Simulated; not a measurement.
Values are calculated unless marked as measured or tabulated.
Bk57+, configuration [Kr] 4d4. Level of theory: Dirac Kohn-Sham, PBE, spin-unpolarised, spherical densities, point nucleus; open shells are shared between the two j in proportion to 2j + 1 (a radial shooting solver on a logarithmic mesh with Libxc functionals).

Unscreened Slater integrals over Kohn-Sham orbitals (cm^-1). Large and small components are both included.

F0(4d5/2,4d5/2): 683010
F2(4d5/2,4d5/2): 345680
F4(4d5/2,4d5/2): 235740
F0(4d5/2,4d3/2): 691820
F2(4d5/2,4d3/2): 348930
G2(4d5/2,4d3/2): 345240
G4(4d5/2,4d3/2): 235610
F0(4d5/2,4p3/2): 674460
F2(4d5/2,4p3/2): 341440
G1(4d5/2,4p3/2): 416500
G3(4d5/2,4p3/2): 268920
F0(4d5/2,4p1/2): 707810
G3(4d5/2,4p1/2): 282810
F0(4d3/2,4d3/2): 701180
F2(4d3/2,4d3/2): 353170
F0(4d3/2,4p3/2): 682770
F2(4d3/2,4p3/2): 343440
G1(4d3/2,4p3/2): 410120
G3(4d3/2,4p3/2): 266050
F0(4d3/2,4p1/2): 718030
G1(4d3/2,4p1/2): 457650
F0(4p3/2,4p3/2): 668710
F2(4p3/2,4p3/2): 344150
F0(4p3/2,4p1/2): 699980
G2(4p3/2,4p1/2): 334690
F0(4p1/2,4p1/2): 739110

The calculation behind this took 0.1 s of wall time on one thread (processor not recorded).
